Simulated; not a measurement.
Reactions of `[BH2][SnH2][C]#C`.

Computed with an electronic-structure code on PBE0-D4/def2-TZVP structures; ΔE is electronic, products minus reactants. CCSD(T)/CBS adds triple-zeta CCSD(T) − MP2 to the extrapolated MP2 energy (def2 sets, frozen cores). Double bonds are as drawn, so ΔE can hold a change between cis and trans. def2 core potentials past Kr. For Sn outer-core shells are correlated without core-valence functions, which leaves a few kJ/mol of doubt a bond. Each species was taken in one conformer, which may not be the lowest. Close contacts that the SMILES don't draw, and that count in the energies: O···B 1.67 Å in `BC(O)CC`.

```
                                                                                     reaction  MP2/CBS(def2) (kcal/mol)  CCSD/CBS(def2) (kcal/mol)  CCSD(T)/CBS(def2) (kcal/mol)
                                `[BH2][SnH2][C]#C` + `OB[SiH3]` → `BOB[SiH3]` + `C#[C][SnH3]`                     -27.7                      -27.7                         -27.5
           `[BH2][SnH2][C]#C` + `FB[Si](Cl)(Cl)Cl` → `[BH2][SnH2][BH]F` + `C#C[Si](Cl)(Cl)Cl`                      -7.8                       -6.2                          -6.4
                                   `[BH2][SnH2][C]#C` + `CCCO` → `[BH2][SnH2][OH]` + `C#CCCC`                     -16.8                      -15.2                         -15.2
                          `[BH2][SnH2][C]#C` + `F/C=C\CF` → `[BH2][SnH2][CH2]F` + `C#C/C=C/F`                       9.4                       10.2                           9.7
                              `[BH2][SnH2][C]#C` + `CN[SiH3]` → `BN(C)[SiH3]` + `C#[C][SnH3]`                     -37.9                      -36.6                         -37.4
    `[BH2][SnH2][C]#C` + `[CH3][AlH][O][SiH2]C` → `[BH2][AlH][O][SiH2]C` + `C#[C][SnH2][CH3]`                       9.3                        8.5                           8.5
                              `[BH2][SnH2][C]#C` + `COB(F)Cl` → `C#[C][SnH2][Cl]` + `BB(F)OC`                       2.5                        1.3                           1.8
               `[BH2][SnH2][C]#C` + `[OH][Al]([OH])[F]` → `B[O][Al]([OH])[F]` + `C#[C][SnH3]`                     -34.5                      -34.9                         -34.7
                              `[BH2][SnH2][C]#C` + `BC(O)CC` → `BCC(B)O` + `C#[C][SnH2][CH3]`                      -7.3                       -7.5                          -6.8
`[BH2][SnH2][C]#C` + `[CH3][SnH]([SiH3])[Cl]` → `[BH2][SnH]([CH3])[SiH3]` + `C#[C][SnH2][Cl]`                       2.7                        3.1                           2.8
```

Largest T1 diagnostic: 0.015, for `[BH2][SnH2][BH]F`.

Wall-clock times of runs on species here (6 to 14 atoms): PBE0-D4/def2-TZVP relaxation (27 runs), 6 to 81 s each; PBE0-D4/def2-TZVP vibrational analysis (20 runs), 43 s to 3.8 min each. They ran on 2 to 4 threads of various AMD EPYC, Arm Neoverse and Intel Xeon processors (where recorded). Some hosts were shared with other jobs. The program was a development build.
